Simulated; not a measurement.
Calculated with an electronic-structure code (gas phase, PBE0-D4/def2-TZVP geometries, no zero-point term in ΔE). CCSD(T)/CBS is the MP2 limit (def2-TZVPP, def2-QZVPP) plus CCSD(T) − MP2 in def2-TZVPP, frozen cores. Functionals use def2-TZVPP. B3LYP here is the variant with VWN-RPA as its local correlation; programs differ in this. Scalar relativity is left out up to krypton. Each species was taken in one conformer, which may not be the lowest.

Reaction (ligand exchange at the Si–O bond): `[SiH3]O[CH2][ZnH]` + `COB(C)O` → `COB(C)O[SiH3]` + `O[CH2][ZnH]`

```json
{"level": "PBE-D4", "ΔE (kJ/mol)": "6.8", "difference from CCSD(T)/CBS": "-1.2"}
{"level": "r2SCAN-D4", "ΔE (kJ/mol)": "7.1", "difference from CCSD(T)/CBS": "-0.9"}
{"level": "PBE0-D4", "ΔE (kJ/mol)": "7.5", "difference from CCSD(T)/CBS": "-0.5"}
{"level": "B3LYP-D4", "ΔE (kJ/mol)": "6.3", "difference from CCSD(T)/CBS": "-1.7"}
{"level": "ωB97X-V", "ΔE (kJ/mol)": "9.2", "difference from CCSD(T)/CBS": "1.2"}
{"level": "ωB97M-V", "ΔE (kJ/mol)": "9.5", "difference from CCSD(T)/CBS": "1.5"}
{"level": "B2PLYP", "ΔE (kJ/mol)": "9.1", "difference from CCSD(T)/CBS": "1.1"}
{"level": "PBE", "ΔE (kJ/mol)": "7.6", "difference from CCSD(T)/CBS": "-0.4"}
{"level": "r2SCAN", "ΔE (kJ/mol)": "7.6", "difference from CCSD(T)/CBS": "-0.4"}
{"level": "PBE0", "ΔE (kJ/mol)": "8.4", "difference from CCSD(T)/CBS": "0.4"}
{"level": "B3LYP", "ΔE (kJ/mol)": "7.5", "difference from CCSD(T)/CBS": "-0.5"}
{"level": "HF/def2-TZVPP", "ΔE (kJ/mol)": "9.1", "difference from CCSD(T)/CBS": "1.1"}
{"level": "MP2/def2-TZVPP", "ΔE (kJ/mol)": "11.4", "difference from CCSD(T)/CBS": "3.4"}
{"level": "SCS-MP2/def2-TZVPP", "ΔE (kJ/mol)": "10.6", "difference from CCSD(T)/CBS": "2.6"}
{"level": "CCSD/def2-TZVPP", "ΔE (kJ/mol)": "9.8", "difference from CCSD(T)/CBS": "1.8"}
{"level": "CCSD(T)/def2-TZVPP", "ΔE (kJ/mol)": "9.9", "difference from CCSD(T)/CBS": "1.9"}
{"level": "HF/def2-QZVPP", "ΔE (kJ/mol)": "8.7", "difference from CCSD(T)/CBS": "0.7"}
{"level": "MP2/def2-QZVPP", "ΔE (kJ/mol)": "10.2", "difference from CCSD(T)/CBS": "2.2"}
{"level": "SCS-MP2/def2-QZVPP", "ΔE (kJ/mol)": "9.4", "difference from CCSD(T)/CBS": "1.4"}
{"level": "HF/CBS(def2)", "ΔE (kJ/mol)": "8.7", "difference from CCSD(T)/CBS": "0.7"}
{"level": "MP2/CBS(def2)", "ΔE (kJ/mol)": "9.6", "difference from CCSD(T)/CBS": "1.6"}
{"level": "CCSD/CBS(def2)", "ΔE (kJ/mol)": "8.0", "difference from CCSD(T)/CBS": "0.0"}
{"level": "CCSD(T)/CBS", "ΔE (kJ/mol)": "8.0", "difference from CCSD(T)/CBS": "0"}
```

Largest T1 diagnostic among the species: 0.014.

Wall times of runs on species here (7 to 15 atoms): PBE-D4/def2-TZVPP single point (4 runs), 2.2 to 15 s each on 2 to 4 threads, plus one NVIDIA H100 GPU for one of the runs; r2SCAN-D4/def2-TZVPP single point (4 runs), 4 to 17 s each on 2 to 4 threads, plus one NVIDIA H100 GPU for one of the runs; MP2/def2-QZVPP single point (2 runs), 21 to 22 s each on 2 to 4 threads, plus one NVIDIA H100 GPU for one of the runs; PBE0-D4/def2-TZVP vibrational analysis (3 runs), 85 s to 2.2 min each on 2 to 4 threads. They ran on various AMD EPYC and Arm Neoverse processors (where recorded). Some hosts and some GPUs were shared with other jobs. The program was a development build.
